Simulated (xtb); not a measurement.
xtb was given this input, which forces five unpaired electrons on GeI (an excited sextet; the ground state is a doublet):
```
$ xtb mol.xyz --gfn 2 --chrg 0 --uhf 5 --json

# file mol.xyz
2

Ge    -0.00000000    -0.00000000    -1.58877700
I      0.00000000     0.00000000     0.95926159
```

Task: What does this run give for the total energy, partial charges in atom order?

Result: 
* **total energy**: -5.2921 Eh
* **partial charges in atom order**: Ge1 -0.18, I2 0.18
